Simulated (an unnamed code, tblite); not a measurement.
Cost and result up the ladder for GaCl2(tBu) (C₄H₉Cl₂Ga) (16 atoms). Charge 0, multiplicity 1. Geometry: PBE0-D4/def2-SVP.

```csv
atom,x (Å),y (Å),z (Å)
Ga1,0.649,-1.588,0.818
Cl2,0.968,-1.821,2.934
Cl3,1.161,-3.323,-0.351
C4,-0.035,0.071,-0.019
C5,1.088,0.637,-0.892
C6,-0.428,1.066,1.070
C7,-1.240,-0.299,-0.883
H8,0.735,1.549,-1.407
H9,1.974,0.921,-0.302
H10,1.409,-0.074,-1.670
H11,0.421,1.328,1.720
H12,-1.230,0.678,1.716
H13,-0.796,2.001,0.609
H14,-2.074,-0.701,-0.285
H15,-0.986,-1.044,-1.654
H16,-1.617,0.600,-1.404
```

The unnamed code on 4 threads of Intel Xeon on a shared host; xTB runs through tblite. Times are rough, summed over both states, and most runs start from the orbitals of an earlier one. PBE-QIDH/def2-TZVP serves as the yardstick here, not as an exact answer. The other state is a doublet.

The xTB rows come from tblite. Correlated methods freeze 23 core orbitals; core or outer-core shells of Ga are correlated, in sets that lack core-valence functions.

Raw xTB energies of ions are shifted by several eV.

```csv
level,functions,vertical IE (eV),difference from PBE-QIDH/def2-TZVP (eV)
PBE0-D4/def2-TZVP (with forces),300,9.58,-0.27
GFN2-xTB,52,13.24,3.39
PBE-QIDH/def2-TZVP,300,9.85,0.00
GFN1-xTB,61,13.74,3.89
PBE-D4/def2-TZVP,300,9.27,-0.58
```

Q: Estimate how long each takes.

A: PBE-D4/def2-TZVP 25 s; PBE-QIDH/def2-TZVP 71 s; PBE0-D4/def2-TZVP (with forces) 87 s. On shared hardware such times vary by a factor of up to 3.

Timing (inputs of 16 atoms), on Intel Xeon at 2.5 GHz: PBE-D4/def2-TZVP single point in the unnamed code (2 runs), 8.5 to 16 s each on 4 threads; PBE0-D4/def2-TZVP single point in the unnamed code (2 runs), 24 to 63 s each on 4 threads. Each time covers all that its run computed. The machines were shared, so the times are rough. The unnamed code was a development build.
